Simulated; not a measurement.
C₅H₈Cl₂PTi⁻, that is TiCpCl2(PH3) with one electron more. The state is a singlet with charge -1. Geometry r2SCAN-D4/def2-SVP, that of the neutral doublet.

```xyz
17

Ti    0.941    0.157   -0.289
C    -1.309   -0.533    0.205
C    -0.410   -1.548    0.632
C     0.286   -2.021   -0.512
C    -0.190   -1.294   -1.649
C    -1.180   -0.379   -1.200
H    -1.997    0.019    0.847
H    -0.244   -1.872    1.660
H     1.068   -2.781   -0.514
H     0.162   -1.398   -2.676
H    -1.700    0.353   -1.819
Cl    1.459    1.740   -1.841
Cl    2.761   -0.182    1.023
P     0.197    2.027    1.231
H    -0.868    2.896    0.870
H     1.200    3.004    1.445
H    -0.176    1.811    2.586
```

A triplet lies near this restricted singlet, and broken spin symmetry wasn't tried. At PBE-D4/def2-TZVP, PBE0-D4/def2-TZVP, r2SCAN0-D4/def2-TZVP the highest occupied level of the charge -1 singlet lies above zero (up to 1.91 eV). Its loss leaves the charge 0 doublet, which lies 0.41 eV higher (vertical, at PBE-D4/def2-TZVP), but this difference is unsure: the singlet itself is doubtful (restricted singlet with a triplet 0.23 eV lower at the same geometry). At PBE0-D4/def2-TZVP a triplet of charge -1 lies 0.48 eV below the restricted singlet at the same geometry.

Task: Estimate the orbital energies around the gap (eV) with PBE-D4/def2-TZVP, PBE0-D4/def2-TZVP, r2SCAN0-D4/def2-TZVP.

Result: 
| orbital | PBE-D4/def2-TZVP | PBE0-D4/def2-TZVP | r2SCAN0-D4/def2-TZVP |
| --- | --- | --- | --- |
| HOMO−5 | -2.76 | -4.04 | -4.26 |
| HOMO−4 | -2.60 | -3.82 | -4.03 |
| HOMO−3 | -2.50 | -3.69 | -3.89 |
| HOMO−2 | -2.11 | -3.12 | -3.25 |
| HOMO−1 | -1.75 | -2.79 | -2.94 |
| HOMO | 1.91 | 0.89 | 0.80 |
| LUMO | 2.12 | 3.38 | 3.53 |
| LUMO+1 | 2.60 | 3.85 | 4.09 |
| LUMO+2 | 3.14 | 4.03 | 4.27 |
| LUMO+3 | 3.37 | 4.38 | 4.61 |
| LUMO+4 | 3.58 | 4.49 | 4.65 |
| LUMO+5 | 3.71 | 4.65 | 4.87 |

Wall-clock times with 17 atoms in the input: PBE-D4/def2-TZVP single point, 11 s; PBE0-D4/def2-TZVP single point, 22 s; r2SCAN0-D4/def2-TZVP single point, 34 s. They ran on 4 threads of Arm Neoverse V1. Launch command: `dft run in.yaml --threads 4 --pin off --events-out ev --progress --plain --max-ram 6963MiB`. This isn't a like-for-like benchmark. The hosts were shared, so the times are rough. The program was a development build.
